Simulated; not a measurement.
Species: Md+. Configuration: [Xe] 4f14 5d10 5f13 6s1.5 6p6 7s1 7p0.5 (fractional occupations, a model configuration). Method: Dirac Kohn-Sham, PBE, spin-unpolarised, spherical densities, point nucleus; open shells fill j = l - 1/2 first; computed with a radial shooting solver on a logarithmic mesh with Libxc functionals.

Unscreened Slater integrals over Kohn-Sham orbitals (hartree). Large and small components are both included. Empty in this configuration: 6d3/2.

integral,value
"F0(7p1/2,7p1/2)",0.21754
"F0(7p1/2,7s1/2)",0.23868
"G1(7p1/2,7s1/2)",0.15343
"F0(7p1/2,5f7/2)",0.27968
"G4(7p1/2,5f7/2)",0.010475
"F0(7p1/2,5f5/2)",0.28027
"G2(7p1/2,5f5/2)",0.011122
"F0(7p1/2,6d3/2)",0.25217
"G1(7p1/2,6d3/2)",0.096110
"F0(7s1/2,7s1/2)",0.27052
"F0(7s1/2,5f7/2)",0.34280
"G3(7s1/2,5f7/2)",0.019055
"F0(7s1/2,5f5/2)",0.34381
"G3(7s1/2,5f5/2)",0.017592
"F0(7s1/2,6d3/2)",0.29477
"G2(7s1/2,6d3/2)",0.11892
"F0(5f7/2,5f7/2)",0.84145
"F2(5f7/2,5f7/2)",0.41191
"F4(5f7/2,5f7/2)",0.26759
"F6(5f7/2,5f7/2)",0.19607
"F0(5f7/2,5f5/2)",0.85604
"F2(5f7/2,5f5/2)",0.41975
"F4(5f7/2,5f5/2)",0.27297
"G2(5f7/2,5f5/2)",0.41899
"G4(5f7/2,5f5/2)",0.27257
"G6(5f7/2,5f5/2)",0.19986
"F0(5f7/2,6d3/2)",0.43255
"F2(5f7/2,6d3/2)",0.12619
"G3(5f7/2,6d3/2)",0.052219
"G5(5f7/2,6d3/2)",0.038785
"F0(5f5/2,5f5/2)",0.87132
"F2(5f5/2,5f5/2)",0.42841
"F4(5f5/2,5f5/2)",0.27901
"F0(5f5/2,6d3/2)",0.43445
"F2(5f5/2,6d3/2)",0.12229
"G1(5f5/2,6d3/2)",0.064839
"G3(5f5/2,6d3/2)",0.047902
"F0(6d3/2,6d3/2)",0.33872
"F2(6d3/2,6d3/2)",0.17268

Cost: the calculation behind this needed 0.34 s of wall time on one thread of Arm Neoverse N1. The host was shared with other jobs.
